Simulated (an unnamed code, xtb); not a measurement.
Final energies of WF3Cl3, multiplicity 1 in kcal/mol relative to the start "octahedral, trans Cl/Cl, Cl/F, F/F", each level at its own relaxed geometry (xtb for GFN2-xTB, else the unnamed code in def2-TZVP with def2 ECPs; the unnamed code runs restricted). A few starts can't show that the lowest structure is among them.

The structure taken as zero, at B3LYP (VWN5)/def2-TZVP with def2 ECPs:

```xyz
7

W     -0.0290     0.0000     0.0000
Cl    -0.1067     0.0000     2.2993
Cl    -0.1067     0.0000    -2.2993
Cl     2.2598     0.0000     0.0000
F     -0.0616     1.8539     0.0000
F     -1.8942     0.0000     0.0000
F     -0.0616    -1.8539     0.0000
```
Charge 0, spin multiplicity 1.

```tsv
start	ends at B3LYP (VWN5) as	GFN2-xTB	PBE	B3LYP (VWN5)
octahedral, trans Cl/Cl, Cl/F, F/F	same bonds, octahedral, trans Cl/Cl, Cl/F, F/F (C2v)	0.0	0.0	0.0
pentagonal pyramidal, Cl at the apex	same bonds, octahedral, trans Cl/F, Cl/F, Cl/F (C3v); against the zero: sorted bond angles differing by up to 91°	7.2	1.1	[?]
```

**Question.** Estimate the withheld B3LYP (VWN5) energies.

**Answer.** 
- pentagonal pyramidal, Cl at the apex, B3LYP (VWN5): 1.5

Spin–orbit coupling is left out, which matters for heavy atoms.
